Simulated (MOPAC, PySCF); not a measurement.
Isomers of H4OSi2. Gas-phase values, no solvent. One relaxed conformer stands for each flexible species; it need not be the lowest. Strings in code marks are SMILES.

Quantity: electronic energy of isomers of H4OSi2 relative to `O=[SiH][SiH3]`, in eV. Semi-empirical values (MOPAC) are differences of heats of formation.

Level 1: BP86/6-31G* // B3LYP-D3(BJ)/def2-TZVP (PySCF)
Level 2: PBE/6-31G* // B3LYP-D3(BJ)/def2-TZVP (PySCF)
Level 3: HF/6-31G* // B3LYP-D3(BJ)/def2-TZVP (PySCF)
Level 4: AM1 // B3LYP-D3(BJ)/def2-TZVP (MOPAC)

```tsv
species	level 2	level 3	level 4
`O[SiH]=[SiH2]` (H–O–Si–Si torsion 31°)	0.271	0.50	0.299
```

Task: What does level 1 give for this isomer?

Result: 
- `O[SiH]=[SiH2]` (H–O–Si–Si torsion 31°): 0.303
